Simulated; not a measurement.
A set of 12 reactions (ligand exchange), with CCSD(T)/CBS values in kJ/mol:

```csv
reaction,ΔE
`[OH][GeH]([OH])[SiH3]` + `B1CN1` → `[SiH3]N1BC1` + `[OH][GeH2][OH]`,-60.2
`[SiH3][SiH2][NH][GeH3]` + `O[AsH2]` → `O[AsH][GeH3]` + `N[SiH2][SiH3]`,-21.8
`FCCBS` + `CCO` → `CCOBS` + `CCF`,-127.3
`OBB(O)F` + `[NH2][GaH2]` → `OB[NH][GaH2]` + `OBF`,-129.6
`[SiH3]C(Br)Br` + `CN[SiH](O)O` → `CN([SiH3])[SiH](O)O` + `BrCBr`,-50.0
`[SiH3]B[SiH2]Cl` + CH₃OH → `COB[SiH3]` + `[SiH3]Cl`,-160.3
`OC[SiH2][SeH]` + NH₃ → `N[SiH2][SeH]` + CH₃OH,-69.3
`[SiH3]OCS` + `[OH][AlH][SiH3]` → `[SiH3][O][AlH][SiH3]` + `OCS`,-19.8
`C[BH][ZnH]` + `[SH][GaH2]` → `[ZnH][S][GaH2]` + `BC`,-141.2
`[AlH2][S][SiH3]` + `N[Si]1(Cl)CO1` → `[AlH2][NH][Si]1(Cl)CO1` + `[SiH3]S`,20.8
`O[SiH2][CH2][ZnH]` + `CC(=N)O` → `CC(=N)O[SiH2]O` + `[CH3][ZnH]`,-87.8
`C#C[Si](Cl)(Cl)Cl` + HI → `Cl[Si](Cl)(Cl)I` + `C#C`,-41.2
```

Gas-phase electronic energies from the program, PBE0-D4/def2-TZVP geometries. CCSD(T)/CBS is the MP2 limit (def2-TZVPP, def2-QZVPP) plus CCSD(T) − MP2 in def2-TZVPP, frozen cores. This one scheme is used for every species. DFT in def2-TZVPP. B3LYP here is the variant with VWN-RPA as its local correlation; programs differ in this. def2 core potentials past Kr. For As, Br, Ga, Ge, I, Se outer-core shells are correlated without core-valence functions, which leaves a few kJ/mol of doubt a bond. Scalar relativity is left out up to krypton. One conformer a species, not always the lowest. Close contacts that the SMILES don't draw, and that count in the energies: Ga···O 2.21 Å in `OB[NH][GaH2]`.

Q: Give the mean, mean absolute and largest difference (level minus CCSD(T)/CBS, kJ/mol) for: PBE-D4, r2SCAN-D4, PBE0-D4, ωB97X-V, B2PLYP, r2SCAN, B3LYP, HF/def2-TZVPP, MP2/def2-TZVPP, CCSD/def2-TZVPP, CCSD(T)/def2-TZVPP, MP2/def2-QZVPP, MP2/CBS(def2), CCSD/CBS(def2). (Estimate.)

A: The calculation gave: 
```
             level  mean  mean absolute  largest
            PBE-D4   5.9            8.3     21.4
         r2SCAN-D4   0.4            3.3     -8.2
           PBE0-D4   3.3            5.0     13.4
           ωB97X-V   0.8            1.9      7.0
            B2PLYP  -1.8            4.3    -10.0
            r2SCAN   0.4            3.4     -8.9
             B3LYP  -0.3            5.6     11.8
     HF/def2-TZVPP  -7.0           10.5    -23.2
    MP2/def2-TZVPP  -2.9            4.5    -11.7
   CCSD/def2-TZVPP  -0.2            4.1     13.1
CCSD(T)/def2-TZVPP   0.2            3.6     12.6
    MP2/def2-QZVPP  -3.2            3.8     -8.6
     MP2/CBS(def2)  -3.1            3.8     -8.2
    CCSD/CBS(def2)  -0.5            0.9     -2.5
```

The largest T1 diagnostic in the set is 0.015, for `[ZnH][S][GaH2]` (customary mark 0.02).

CCSD(T)/CBS is a level of theory with its own doubt, and the functionals carry their triple-zeta basis error, so these figures describe this set and don't rank the functionals.

Wall times of runs on species here (2 to 15 atoms): PBE-D4/def2-TZVPP single point (47 runs), 0.4 to 6.5 s each on 2 to 4 threads, plus one NVIDIA H100 GPU for 2 of the runs; r2SCAN-D4/def2-TZVPP single point (47 runs), 0.65 to 12 s each on 2 to 4 threads, plus one NVIDIA H100 GPU for 2 of the runs; wB97X-V/def2-TZVPP single point (47 runs), 0.85 to 16 s each on 2 to 4 threads, plus one NVIDIA H100 GPU for 2 of the runs; PBE0-D4/def2-TZVP relaxation (47 runs), 2 s to 3.3 min each on 2 to 4 threads, plus one NVIDIA H100 GPU for 2 of the runs; CCSD(T)/def2-QZVPP single point (10 runs), 2.6 s to 8.6 min each on 2 to 4 threads, plus one NVIDIA H100 GPU for 2 of the runs; PBE0-D4/def2-TZVP vibrational analysis (36 runs), 3.6 s to 5.2 min each on 2 to 4 threads. They ran on various AMD EPYC, Arm Neoverse and Intel Xeon processors (where recorded). Some hosts and some GPUs were shared, so the times are rough. The program was a development build.
